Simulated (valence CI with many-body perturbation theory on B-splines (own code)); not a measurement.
Md³⁰⁺: what each term of the Hamiltonian does

Calculated by configuration interaction combined with many-body perturbation theory (CI+MBPT): three valence electrons over a frozen Dirac-Fock core [Xe] 4f14, a basis of 9 s, 9 p, 10 d, 8 f, 5 g, 3 h, 1 i functions for each j, with the one-electron correlation potential Σ1, the two-electron term Σ2, the three-electron term Σ3, Breit, model QED; selected CI, second order for the rest (own B-spline code, finite nucleus).

No measured spectrum was set against this ion. As an estimate, large intervals hold to a few tenths of a per cent, small ones and those within an open d or f shell to about a per cent. Only levels of the ground parity were solved; by the run's estimate the other parity begins above the list, which can be wrong where configurations are misplaced.

Each rung adds one term. CI alone is the Dirac-Coulomb CI over the frozen core; QED comes last and gives the full result, which names the levels. Energies are above (5d3/2^3) J=3/2 on the same rung, in eV.

Levels are named by their leading jj configuration (3d3/2^4 stands for four electrons in 3d with j = 3/2), which in mixed levels can hold well under half, so a name can repeat and another be missing. Letters in brackets count levels of one name in rising energy.

```csv
Level,CI alone,Σ1,Σ2,Σ3,Breit,QED,Full
(5d3/2^2 5d5/2) J=5/2 [a],18.329,+0.1944,+0.0582,+0.0101,-0.3035,+0.0484,18.337
(5d3/2^2 5d5/2) J=3/2,19.816,+0.1922,+0.0053,+0.0293,-0.2927,+0.0478,19.798
(5d3/2^2 5d5/2) J=7/2,21.351,+0.1995,-0.1033,-0.0113,-0.3281,+0.0490,21.156
(5d3/2^2 5d5/2) J=9/2,21.494,+0.1971,-0.1902,+0.0038,-0.3355,+0.0483,21.218
(5d3/2^2 5d5/2) J=1/2,21.296,+0.1937,-0.0208,+0.0255,-0.2989,+0.0481,21.243
(5d3/2^2 5d5/2) J=5/2 [b],27.500,+0.2027,-0.1528,-0.0359,-0.3076,+0.0500,27.257
(5d3/2 5d5/2^2) J=7/2 [a],39.102,+0.3870,+0.1121,+0.0055,-0.6070,+0.0964,39.096
(5d3/2 5d5/2^2) J=9/2,40.596,+0.3917,-0.0028,+0.0121,-0.6310,+0.0972,40.464
(5d3/2 5d5/2^2) J=3/2 [a],41.449,+0.3877,+0.1755,-0.0109,-0.5914,+0.0967,41.507
(5d3/2 5d5/2^2) J=1/2,42.230,+0.3892,+0.1396,+0.0179,-0.5973,+0.0970,42.276
(5d3/2 5d5/2^2) J=5/2 [a],42.693,+0.3843,-0.0360,-0.0353,-0.5914,+0.0957,42.510
(5d3/2 5d5/2^2) J=11/2,43.376,+0.3939,-0.2130,-0.0010,-0.6476,+0.0970,43.005
(5d3/2 5d5/2^2) J=5/2 [b],45.180,+0.3944,-0.0480,-0.0429,-0.6113,+0.0977,44.970
(5d3/2 5d5/2^2) J=7/2 [b],45.436,+0.3908,-0.1596,-0.0323,-0.6170,+0.0966,45.115
(5d3/2 5d5/2^2) J=3/2 [b],50.291,+0.3955,+0.1335,-0.0632,-0.5935,+0.0981,50.261
(5d5/2^3) J=9/2,61.192,+0.5838,+0.1675,-0.0076,-0.9197,+0.1456,61.162
(5d5/2^3) J=3/2,64.466,+0.5806,+0.1910,-0.0338,-0.8903,+0.1450,64.459
(5d5/2^3) J=5/2,67.111,+0.5793,+0.3306,-0.0687,-0.8851,+0.1447,67.212
```

The middle columns are the shifts that each term adds.

Q: How does the ionisation energy move along the ladder, and which term matters most?

A: CI alone 918.68, + Σ1 921.16, + Σ2 922.38, + Σ3 922.38, + Breit 921.68, + QED 921.77 eV. The largest step is Σ1, 2.48 eV. NIST lists 920 ± 4 eV (theoretical).

Time and hardware: the run behind this took 56 s of wall time on one thread of Intel Xeon 6975P-C (Granite Rapids). The host was shared with other jobs, which can slow a run.
